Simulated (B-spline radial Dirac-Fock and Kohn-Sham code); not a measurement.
# Bk²⁶⁺: scattering cross sections and density moments

System: berkelium as Bk²⁶⁺, [Xe] 4f14 5d3.

Model: Dirac-Fock orbitals of the configuration average with a finite nucleus. Program: a radial B-spline solver.

| Quantity | Value |
| --- | --- |
| Sum of ⟨r⟩ | 19.99 bohr |
| Sum of ⟨r²⟩ | 9.125 bohr² |
| Sum of ⟨1/r⟩ | 842.45 per bohr |
| Langevin diamagnetic susceptibility | -7.23 × 10⁻⁶ cm³/mol |
| Lamb shielding (α²/3)Σ⟨1/r⟩ | 14950 ppm |

Coherent scattering is the Thomson cross section weighted by f₀², without anomalous dispersion; incoherent scattering is Klein-Nishina weighted by S. The Lamb formula is the non-relativistic shielding expression. Electron correlation is left out. A dash stands where the photon energy is too low for the impulse approximation behind that column.

```
hν (keV)  coherent (b)  incoherent (b)  incoherent per electron (b)
       1          3333               –                            –
       2          3273               –                            –
       5          2910           2.474                       0.0348
  8.0478          2418           5.071                       0.0714
      10          2117           6.723                       0.0947
      30         673.2           18.02                        0.254
     200         33.70           25.48                        0.359
    1000         1.692           14.73                        0.208
```

Incoherent scattering overtakes coherent scattering between 200 and 1000 keV.

Values without a named source are computed, but for edge energies of neutral atoms, which are taken from tables.
